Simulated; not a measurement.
Values are calculated unless marked as measured or tabulated.
Zr IV, configuration [Kr] 4d1.

Code: a radial shooting solver on a logarithmic mesh with Libxc functionals. Model: scalar-relativistic Kohn-Sham, PBE, spin-polarised, spherical densities, finite nucleus; open shells are filled with parallel spins first (spin-orbit coupling, left out, can overturn this in heavy ions); Fermi nuclear charge, rms radius 4.2694 fm.

Energy parts (eV):
| part | energy |
|---|---|
| total | -97877.399 |
| kinetic | 100639.401 |
| electron-nucleus | -234656.213 |
| Hartree | 39219.338 |
| exchange-correlation | -3079.925 |

Orbitals (lengths in bohr, moments of r in powers of bohr; r(90%) holds 90 % of the orbital's charge):
orbital  occ.  eigenvalue (eV)  r(90%)   <1/r>
1s down     1        -17852.49  0.0664   41.25
1s up       1        -17852.48  0.0664   41.25
2s up       1        -2497.734   0.251   9.250
2s down     1        -2497.633   0.251   9.250
2p up       3        -2230.381   0.231   9.013
2p down     3        -2230.308   0.231   9.013
3s up       1        -432.5251   0.678   3.140
3s down     1        -432.4718   0.678   3.140
3p up       3        -345.4214   0.700   2.981
3p down     3        -345.3621   0.700   2.981
3d up       5        -202.4989   0.727   2.741
3d down     5        -202.4051   0.727   2.741
4s up       1         -81.8611    1.75   1.123
4s down     1         -81.1828    1.75   1.127
4p up       3         -59.5336    1.98  0.9924
4p down     3         -58.7516    1.98  0.9966
4d up       1         -28.6117    2.82  0.7123
4d down     0         -27.7071    2.82  0.7139

The highest occupied level is 4d up at -28.612 eV. The spin density at the nucleus is -0.9840 e/bohr^3 (1s -0.0003, 2s -0.1772, 3s 0.1171, 4s -0.9236). For comparison, the ionisation energy in NIST's Atomic Spectra Database is 34.418 eV (measured). In exact Kohn-Sham theory the highest level is minus the ionisation energy, but local and semilocal functionals leave it too shallow, through self-interaction and a potential that decays too fast; potentials with the right tail come closer. The density falls to 0.001 e/bohr^3 at r = 3.24 bohr.

Time and hardware: the run behind this took 0.24 s (wall time) on one thread (processor not recorded).
